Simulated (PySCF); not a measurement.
## Finite-field polarisability of Cr²⁺ (chromium, charge +2)

[Ar] 3d4, high-spin 5D determinant. Computed with PySCF 2.14 in def2-QZVPPD (11s6p5d3f2g, 93 functions), with the non-relativistic Hamiltonian (point nucleus). Frozen: [Ar]. Energy changes in a uniform field (μhartree):

```
axis  F (au)        HF       MP2      CCSD   CCSD(T)
   x  0.0078   -98.994  -102.542  -103.511  -103.782
   x  0.0156  -392.103  -405.091  -409.047  -410.021
   z  0.0072  -100.440  -105.056  -106.198  -106.590
   z  0.0144  -402.024  -420.543  -425.130  -426.704
```

By symmetry the remaining axis equals x.

Task: Derive α along x at CCSD(T) from the two fields.

Result: With ΔE = −αF²/2 − γF⁴/24, α = −(16 ΔE(F) − ΔE(2F))/(6F²) = 3.426 bohr³.

Task: And the mean polarisability at each level?

Result: The components xx, yy, zz at CCSD(T) are 3.426, 3.426, 4.111, the third axis being equal by symmetry to one of the two computed. Means: HF 3.468, MP2 3.607, CCSD 3.643, CCSD(T) 3.654 bohr³.
